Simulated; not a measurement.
The numbers below are computed, except where a source is named.
All-electron atom: the californium ion Cf42+ in [Kr] 4d10 4f10. Level of theory: Dirac Kohn-Sham, PBE, spin-unpolarised, spherical densities, finite nucleus; open shells fill j = l - 1/2 first; Fermi nuclear charge, rms radius 5.84 fm (estimated from 0.836 A^(1/3) + 0.57 fm) (a radial shooting solver on a logarithmic mesh with Libxc functionals).

X-ray form factor f0, the Fourier transform of the density (f0(0) = 56):

sin(theta)/lambda (1/angstrom),f0 (electrons)
0.05,55.940
0.1,55.762
0.15,55.467
0.2,55.058
0.25,54.538
0.3,53.912
0.4,52.367
0.5,50.475
0.6,48.300
0.8,43.379
1,38.155
1.25,31.921
1.5,26.586
2,19.326

Run time: the calculation behind this took 0.1 s (wall time) on one thread (processor not recorded).
